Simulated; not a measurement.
The numbers below are computed, except where a source is named.
Ho II, 66 electrons, occupied as [Xe] 4f11 6s1 (the NIST ground configuration).

Code: a radial shooting solver on a logarithmic mesh with Libxc functionals. Model: Dirac Kohn-Sham, PBE, spin-unpolarised, spherical densities, finite nucleus; open shells fill j = l - 1/2 first; Fermi nuclear charge, rms radius 5.2022 fm.

Energy parts (eV):
part                      energy
total                 -343600.31
kinetic                377988.16
electron-nucleus      -848222.92
Hartree                134026.32
exchange-correlation    -7391.87

Orbitals (lengths in bohr, moments of r in powers of bohr; <r^-3> diverges for s and p1/2; r(max) is where P^2 peaks; r(90%) holds 90 % of the orbital's charge):
1s1/2: occ. 2; eigenvalue (eV) -55429.91; r(90%) 0.0376; r(max) 0.01311; small-component weight 6.27e-02
2s1/2: occ. 2; eigenvalue (eV) -9271.897; r(90%) 0.136; r(max) 0.07479; small-component weight 1.40e-02
2p1/2: occ. 2; eigenvalue (eV) -8825.955; r(90%) 0.120; r(max) 0.05625; small-component weight 1.40e-02
2p3/2: occ. 4; eigenvalue (eV) -7969.036; r(90%) 0.130; r(max) 0.06237; <r^-3> 11590; small-component weight 1.29e-02
3s1/2: occ. 2; eigenvalue (eV) -2075.603; r(90%) 0.337; r(max) 0.2115; small-component weight 4.48e-03
3p1/2: occ. 2; eigenvalue (eV) -1880.290; r(90%) 0.329; r(max) 0.1990; small-component weight 4.43e-03
3p3/2: occ. 4; eigenvalue (eV) -1701.306; r(90%) 0.348; r(max) 0.2118; <r^-3> 2509; small-component weight 4.11e-03
3d3/2: occ. 4; eigenvalue (eV) -1366.154; r(90%) 0.320; r(max) 0.1675; <r^-3> 425.8; small-component weight 3.99e-03
3d5/2: occ. 6; eigenvalue (eV) -1327.048; r(90%) 0.326; r(max) 0.1711; <r^-3> 373.8; small-component weight 3.90e-03
4s1/2: occ. 2; eigenvalue (eV) -415.0653; r(90%) 0.746; r(max) 0.4842; small-component weight 1.44e-03
4p1/2: occ. 2; eigenvalue (eV) -337.4828; r(90%) 0.770; r(max) 0.4869; small-component weight 1.36e-03
4p3/2: occ. 4; eigenvalue (eV) -297.3591; r(90%) 0.815; r(max) 0.5142; <r^-3> 563.0; small-component weight 1.24e-03
4d3/2: occ. 4; eigenvalue (eV) -169.5913; r(90%) 0.888; r(max) 0.5182; <r^-3> 81.55; small-component weight 1.06e-03
4d5/2: occ. 6; eigenvalue (eV) -162.3130; r(90%) 0.905; r(max) 0.5270; <r^-3> 70.39; small-component weight 1.03e-03
5s1/2: occ. 2; eigenvalue (eV) -56.8118; r(90%) 1.85; r(max) 1.137; small-component weight 2.90e-04
5p1/2: occ. 2; eigenvalue (eV) -35.9632; r(90%) 2.13; r(max) 1.242; small-component weight 2.26e-04
5p3/2: occ. 4; eigenvalue (eV) -30.9530; r(90%) 2.29; r(max) 1.328; <r^-3> 68.72; small-component weight 1.96e-04
4f5/2: occ. 6; eigenvalue (eV) -10.0998; r(90%) 1.47; r(max) 0.5213; <r^-3> 10.01; small-component weight 6.03e-04
4f7/2: occ. 5; eigenvalue (eV) -9.1242; r(90%) 1.52; r(max) 0.5266; <r^-3> 9.541; small-component weight 5.87e-04
6s1/2: occ. 1; eigenvalue (eV) -8.9467; r(90%) 5.36; r(max) 3.195; small-component weight 3.52e-05
5d3/2: occ. 0; eigenvalue (eV) -6.9271; r(90%) 4.46; r(max) 1.960; <r^-3> 3.165; small-component weight 6.31e-05
5d5/2: occ. 0; eigenvalue (eV) -6.6574; r(90%) 4.61; r(max) 2.024; <r^-3> 2.615; small-component weight 5.89e-05
6p1/2: occ. 0; eigenvalue (eV) -5.7377; r(90%) 6.75; r(max) 3.984; small-component weight 2.22e-05
6p3/2: occ. 0; eigenvalue (eV) -5.3381; r(90%) 7.11; r(max) 4.240; <r^-3> 5.659; small-component weight 2.03e-05

The highest occupied level is 6s1/2 at -8.947 eV. Summed over all electrons, <r^2> = 53.52 bohr^2, which gives a Langevin (diamagnetic) susceptibility term of -42.4 x 10^-6 cm^3/mol. The electron density at the nucleus is 8.054e+05 e/bohr^3. For comparison, the ionisation energy in NIST's Atomic Spectra Database is 11.78 eV (semi-empirical). In exact Kohn-Sham theory the highest level is minus the ionisation energy, but local and semilocal functionals leave it too shallow, through self-interaction and a potential that decays too fast; potentials with the right tail come closer.

Beside tabulated values, note that spin-unpolarised runs miss the spin-polarisation part of the exchange energy of open shells.

The calculation behind this took 0.19 s (wall time) on one thread (processor not recorded).
